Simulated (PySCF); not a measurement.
F3GaH3N, neutral, multiplicity 1.

```xyz
8

Ga     0.0000     0.0000     0.1972
F      1.4974     0.8645     0.5004
F      0.0000    -1.7291     0.5004
F     -1.4974     0.8645     0.5004
N      0.0000     0.0000    -1.8557
H     -0.8302     0.4793    -2.2119
H      0.0000    -0.9586    -2.2119
H      0.8302     0.4793    -2.2119
```

The structure is a stationary point at r2SCAN-D4/def2-SVP. The structure was generated by enumeration; whether it is a known compound was not checked.

All values below come from PySCF with PBE0/pcSseg-1. Non-relativistic, no solvent.

Computed absolute GIAO shielding of each atom: isotropic value and principal components (ppm):
```csv
atom,σ(iso),σ11,σ22,σ33,span
Ga1,1631.2,1453.1,1720.3,1720.3,267.2
F2,383.6,346.5,364.0,440.3,93.8
F3,383.6,346.5,364.0,440.3,93.8
F4,383.6,346.5,364.0,440.3,93.8
N5,234.7,234.5,234.5,235.0,0.4
H6,29.1,22.2,25.4,39.6,17.4
H7,29.1,22.2,25.4,39.6,17.4
H8,29.1,22.2,25.4,39.6,17.4
```
